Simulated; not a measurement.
Neutral hydrogen, configuration 1s1.

Calculated with a radial shooting solver on a logarithmic mesh with Libxc functionals: non-relativistic Kohn-Sham, PBE, spin-polarised, spherical densities, point nucleus; open shells are filled with parallel spins first.

Energy parts (hartree):
| part | energy |
|---|---|
| total | -0.49999 |
| kinetic | 0.49481 |
| electron-nucleus | -0.99416 |
| Hartree | 0.30683 |
| exchange-correlation | -0.30746 |

Orbitals (lengths in bohr, moments of r in powers of bohr; r(90%) holds 90 % of the orbital's charge):
orbital,occ.,eigenvalue (hartree),r(90%),<r^4>,<r^2>,<r>
1s up,1,-0.27909,2.78,28.36,3.238,1.542

The highest occupied level is 1s up at -7.594 eV. For comparison, the ionisation energy in NIST's Atomic Spectra Database is 13.598 eV (theoretical). In exact Kohn-Sham theory the highest level is minus the ionisation energy, but local and semilocal functionals leave it too shallow, through self-interaction and a potential that decays too fast; potentials with the right tail come closer. Virial ratio -V/T = 2.01047. Spin moment in Bohr magnetons: 1. The electron density at the nucleus is 0.3288 e/bohr^3.

Timing: the calculation behind this took 0.03 s of wall time on one thread (processor not recorded).
